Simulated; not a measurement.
Results of a calculation; reference values are marked as such.
All-electron atom: Cf IV in [Rn] 5f9. Level of theory: Dirac Kohn-Sham, PBEsol, spin-unpolarised, spherical densities, finite nucleus; open shells are shared between the two j in proportion to 2j + 1; Fermi nuclear charge, rms radius 5.84 fm (estimated from 0.836 A^(1/3) + 0.57 fm) (a radial shooting solver on a logarithmic mesh with Libxc functionals).

X-ray form factor f0, the Fourier transform of the density (f0(0) = 95):

sin(theta)/lambda (1/angstrom),f0 (electrons)
0.05,94.107
0.1,91.581
0.15,87.826
0.2,83.354
0.25,78.637
0.3,74.022
0.4,65.784
0.5,59.053
0.6,53.527
0.8,44.874
1,38.360
1.25,32.101
1.5,27.081
2,19.679

Time and hardware: the run behind this took 0.21 s on one thread (processor not recorded).
